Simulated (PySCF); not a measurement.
Ga2(mu-Cl)2(H)4 (Cl2Ga2H4), SMILES [Cl][GaH2].[Cl][GaH2] (of the two monomers; the molecule is their bridged dimer), neutral, multiplicity 1.

The structure is a stationary point at B3LYP-D3(BJ)/def2-SVP. The isomer is the one that the SMILES or the coordinates give; other isomers of the formula were not compared.

Method: B3LYP-D3(BJ)/def2-SVP run with PySCF.

Frequencies are harmonic and unscaled.

```csv
mode,ν (cm⁻¹),IR (km/mol),moving atoms (share of kinetic energy)
1,19,0.6,"Cl 62 %, Ga 28 %, H 10 %"
2,134,0.0,"Ga 75 %, Cl 23 %"
3,179,0.0,"Cl 64 %, Ga 35 %"
4,268,138.3,"Cl 66 %, Ga 34 %"
5,275,41.8,"Cl 67 %, Ga 32 %"
6,289,0.0,"Cl 76 %, Ga 24 %"
7,442,0.0,H 96 %
8,444,0.0,H 100 %
9,453,0.0,H 95 %
10,473,50.8,H 91 %
11,642,0.0,H 95 %
12,694,249.7,H 97 %
13,705,376.8,H 98 %
14,720,0.0,H 98 %
15,2006,133.0,H 100 %
16,2009,0.0,H 100 %
17,2028,0.0,H 98 %
18,2030,344.9,H 98 %
```
